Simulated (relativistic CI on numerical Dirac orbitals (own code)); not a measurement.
# Calculated levels, Cm⁶¹⁺

Computed by Dirac-Coulomb-Breit CI, orbitals from a KLI potential per configuration, QED by a radiative potential, unscaled Slater integrals (own radial code, finite nucleus).

Configuration list (outside the closed core [Ar] 3d10): 4s²4p⁵, 4s²4p⁴4d, 4s4p⁶, 4s²4p⁴4f, 4s4p⁵4d, 4s4p⁵4f, 4s²4p³4d4f, 4s4p⁴4d², 4p⁶4d, 4p⁶4f, 4s4p⁴4f², 4p⁵4d², 4p⁴4d³, 4p⁴4d²4f. Double excitations out of closed p, d and f shells are left out; levels of such configurations are missing from the list, as are those of other unlisted configurations, and high levels can miss mixing partners.

The lowest level is 4s²4p⁵ ²P°3/2, with 100 % of that term; Hund's rules for 4s²4p⁵ give ²P° with J = 3/2, in agreement.

| No. | Configuration | Term | J | E (Ry) | % | jj configuration (%) |
| --- | --- | --- | --- | --- | --- | --- |
| 1 | 4s²4p⁵ | ²P° | 3/2 | 0.0000 | 100 | 4p3/2^3 (100) |
| 2 | 4p⁴(3P)4d | ⁴D | 3/2 | 16.7477 | 34 | 4p3/2^2 4d3/2 (99) |
| 3 | 4p⁴(3P)4d | ⁴D | 5/2 | 17.1123 | 35 | 4p3/2^2 4d3/2 (98) |
| 4 | 4p⁴(3P)4d | ⁴P | 1/2 | 17.1396 | 51 | 4p3/2^2 4d3/2 (99) |
| 5 | 4p⁴(3P)4d | ²F | 7/2 | 17.2752 | 37 | 4p3/2^2 4d3/2 (99) |
| 6 | 4p⁴(1S)4d | ²D | 3/2 | 18.2761 | 66 | 4p3/2^2 4d3/2 (99) |
| 7 | 4p⁴(1D)4d | ²F | 7/2 | 22.4921 | 49 | 4p3/2^2 4d5/2 (99) |
| 8 | 4p⁴(3P)4d | ⁴F | 9/2 | 22.6188 | 67 | 4p3/2^2 4d5/2 (100) |
| 9 | 4p⁴(3P)4d | ²P | 1/2 | 23.0561 | 60 | 4p3/2^2 4d5/2 (98) |
| 10 | 4p⁴(1S)4d | ²D | 5/2 | 24.0398 | 55 | 4p3/2^2 4d5/2 (100) |
| 11 | 4p⁴(3P)4d | ²P | 3/2 | 24.6743 | 42 | 4p3/2^2 4d5/2 (98) |
| 12 | 4p⁴(3P)4d | ²D | 5/2 | 25.0695 | 60 | 4p3/2^2 4d5/2 (97) |
| 13 | 4s²4p⁵ | ²P° | 1/2 | 28.2415 | 99 | 4p1/2 4p3/2^4 (99) |
| 14 | 4s4p⁶ | ²S | 1/2 | 40.6988 | 87 | 4s (87) |
| 15 | 4p⁴(1D)4f | ²F° | 5/2 | 43.1151 | 43 | 4p3/2^2 4f5/2 (99) |
| 16 | 4p⁴(3P)4f | ⁴D° | 3/2 | 43.3324 | 38 | 4p3/2^2 4f5/2 (98) |
| 17 | 4p⁴(3P)4f | ⁴F° | 7/2 | 43.4967 | 38 | 4p3/2^2 4f5/2 (93) |
| 18 | 4p⁴(3P)4f | ⁴D° | 1/2 | 43.5820 | 66 | 4p3/2^2 4f5/2 (99) |
| 19 | 4p⁴(3P)4f | ²G° | 9/2 | 43.6684 | 37 | 4p3/2^2 4f5/2 (99) |
| 20 | 4p⁴(3P)4d | ⁴D | 1/2 | 44.4362 | 80 | 4p1/2 4p3/2^3 4d3/2 (98) |
| 21 | 4p⁴(1S)4f | ²F° | 5/2 | 44.6295 | 58 | 4p3/2^2 4f5/2 (91) |
| 22 | 4p⁴(3P)4d | ⁴F | 3/2 | 44.9824 | 35 | 4p1/2 4p3/2^3 4d3/2 (98) |
| 23 | 4p⁴(1D)4f | ²G° | 9/2 | 45.0600 | 49 | 4p3/2^2 4f7/2 (99) |
| 24 | 4p⁴(3P)4f | ⁴G° | 11/2 | 45.1840 | 67 | 4p3/2^2 4f7/2 (100) |
| 25 | 4p⁴(3P)4d | ⁴F | 5/2 | 45.3437 | 49 | 4p1/2 4p3/2^3 4d3/2 (99) |
| 26 | 4p⁴(1D)4d | ²G | 7/2 | 45.4594 | 59 | 4p1/2 4p3/2^3 4d3/2 (99) |
| 27 | 4p⁴(3P)4f | ²D° | 3/2 | 45.5150 | 49 | 4p3/2^2 4f7/2 (99) |
| 28 | 4p⁴(3P)4f | ²F° | 7/2 | 45.8107 | 62 | 4p3/2^2 4f7/2 (93) |
| 29 | 4p⁴(3P)4f | ²D° | 5/2 | 46.0770 | 48 | 4p3/2^2 4f7/2 (91) |
| 30 | 4p⁴(1S)4f | ²F° | 7/2 | 46.5126 | 60 | 4p3/2^2 4f7/2 (99) |
| 31 | 4p⁴(3P)4d | ²D | 5/2 | 47.2477 | 46 | 4p1/2 4p3/2^3 4d3/2 (98) |
| 32 | 4p⁴(1D)4d | ²P | 3/2 | 47.3525 | 40 | 4p1/2 4p3/2^3 4d3/2 (98) |
| 33 | 4p⁴(1D)4d | ²P | 1/2 | 47.4815 | 32 | 4p1/2 4p3/2^3 4d3/2 (90) |
| 34 | 4p⁴(3P)4d | ⁴D | 7/2 | 50.3990 | 46 | 4p1/2 4p3/2^3 4d5/2 (99) |
| 35 | 4p⁴(3P)4d | ²P | 3/2 | 50.7991 | 50 | 4p1/2 4p3/2^3 4d5/2 (99) |
| 36 | 4p⁴(3P)4d | ²F | 5/2 | 51.0344 | 46 | 4p1/2 4p3/2^3 4d5/2 (99) |
| 37 | 4p⁴(1D)4d | ²G | 9/2 | 51.0799 | 67 | 4p1/2 4p3/2^3 4d5/2 (99) |
| 38 | 4p⁴(1D)4d | ²D | 5/2 | 51.3246 | 53 | 4p1/2 4p3/2^3 4d5/2 (99) |
| 39 | 4p⁴(1D)4d | ²F | 7/2 | 51.7664 | 73 | 4p1/2 4p3/2^3 4d5/2 (99) |
| 40 | 4p⁴(3P)4d | ²D | 3/2 | 53.4901 | 64 | 4p1/2 4p3/2^3 4d5/2 (96) |
| 41 | 4p⁴(3P)4d | ²P | 1/2 | 53.9173 | 63 | 4p1/2 4p3/2^3 4d5/2 (95) |
| 42 | 4s4p⁵4d | ⁴P° | 1/2 | 57.4568 | 89 | 4s 4p3/2^3 4d3/2 (99) |
| 43 | 4s4p⁵4d | ⁴P° | 3/2 | 58.0606 | 52 | 4s 4p3/2^3 4d3/2 (97) |
| 44 | 4s4p⁵4d | ⁴D° | 5/2 | 58.4549 | 42 | 4s 4p3/2^3 4d3/2 (99) |
| 45 | 4s4p⁵4d | ⁴F° | 7/2 | 58.5345 | 47 | 4s 4p3/2^3 4d3/2 (98) |
| 46 | 4p³(2P°)4d<3F°>4f | ⁴I | 9/2 | 59.8203 | 29 | 4p3/2 4d3/2 4f5/2 (99) |
| 47 | 4p³(2P°)4d<3D°>4f | ⁴H | 7/2 | 59.9969 | 32 | 4p3/2 4d3/2 4f5/2 (99) |
| 48 | 4s4p⁵4d | ²P° | 1/2 | 59.9996 | 69 | 4s 4p3/2^3 4d3/2 (98) |
| 49 | 4s4p⁵4d | ²F° | 5/2 | 60.0887 | 62 | 4s 4p3/2^3 4d3/2 (98) |
| 50 | 4s4p⁵4d | ²D° | 3/2 | 60.1653 | 53 | 4s 4p3/2^3 4d3/2 (97) |
| 51 | 4p³(2P°)4d<3P°>4f | ⁴G | 5/2 | 60.5051 | 49 | 4p3/2 4d3/2 4f5/2 (99) |
| 52 | 4p³(2P°)4d<3D°>4f | ⁴D | 1/2 | 60.5106 | 43 | 4p3/2 4d3/2 4f5/2 (99) |
| 53 | 4s²4p³4d4f | ²D | 3/2 | 60.5260 | 25 | 4p3/2 4d3/2 4f5/2 (98) |
| 54 | 4s²4p³4d4f | ²F | 5/2 | 60.5636 | 23 | 4p3/2 4d3/2 4f5/2 (98) |
| 55 | 4p³(2P°)4d<1F°>4f | ²I | 11/2 | 60.5775 | 24 | 4p3/2 4d3/2 4f5/2 (94) |
| 56 | 4p³(2P°)4d<1F°>4f | ²G | 7/2 | 60.8239 | 23 | 4p3/2 4d3/2 4f5/2 (96) |
| 57 | 4p³(2P°)4d<3D°>4f | ⁴G | 7/2 | 61.2510 | 25 | 4p3/2 4d3/2 4f5/2 (91) |
| 58 | 4p³(2P°)4d<3F°>4f | ⁴G | 5/2 | 61.2742 | 29 | 4p3/2 4d3/2 4f5/2 (97) |
| 59 | 4p³(2P°)4d<3D°>4f | ⁴F | 3/2 | 61.4432 | 41 | 4p3/2 4d3/2 4f5/2 (96) |
| 60 | 4p³(2P°)4d<1F°>4f | ²H | 9/2 | 61.5813 | 22 | 4p3/2 4d3/2 4f5/2 (89) |
| 61 | 4p³(2P°)4d<1F°>4f | ²D | 3/2 | 61.9488 | 22 | 4p3/2 4d3/2 4f5/2 (96) |
| 62 | 4s²4p³4d4f | ²D | 5/2 | 62.1580 | 20 | 4p3/2 4d3/2 4f5/2 (85) |
| 63 | 4p³(2P°)4d<3F°>4f | ⁴P | 1/2 | 62.3241 | 35 | 4p3/2 4d3/2 4f5/2 (96) |
| 64 | 4p³(2P°)4d<1D°>4f | ²H | 11/2 | 62.3574 | 25 | 4p3/2 4d3/2 4f7/2 (96) |
| 65 | 4p³(2P°)4d<1D°>4f | ²G | 9/2 | 62.5247 | 23 | 4p3/2 4d3/2 4f7/2 (93) |
| 66 | 4p³(2P°)4d<3D°>4f | ²G | 7/2 | 62.5667 | 22 | 4p3/2 4d3/2 4f7/2 (96) |
| 67 | 4s²4p³4d4f | ²D | 5/2 | 62.8261 | 20 | 4p3/2 4d3/2 4f7/2 (97) |
| 68 | 4p³(2D°)4d<3F°>4f | ⁴P | 3/2 | 62.8615 | 23 | 4p3/2 4d3/2 4f7/2 (96) |
| 69 | 4p³(2P°)4d<1F°>4f | ²G | 9/2 | 62.9381 | 25 | 4p3/2 4d3/2 4f7/2 (94) |
| 70 | 4p³(2P°)4d<3F°>4f | ⁴I | 13/2 | 62.9921 | 27 | 4p3/2 4d3/2 4f7/2 (91) |

Energies count from the lowest computed level; ° marks odd parity. Percentages are summed over parent terms; the parents shown are those of the largest component, closed shells are left out there, and <> holds an intermediate term. Filled j subshells are mostly left out of the jj labels.

The mean weight of the leading LS term, summed over parents, in these 70 levels is 47 %, and that of the leading jj configuration (from the same eigenvectors) 97 %, so jj coupling describes them better and the LS labels are nominal.

At this charge energies of transitions that change n are usually good to better than 1 %, and those within a shell (Δn = 0) to a few per cent.

LS names give the leading component of a level, which can be under half, so a name can repeat, a term be missing and a line seem to break the LS rules.

The calculation behind this took 1.9 s of wall time on one thread of Intel Xeon Platinum 8375C (Ice Lake). The host was shared, so the time is rough.
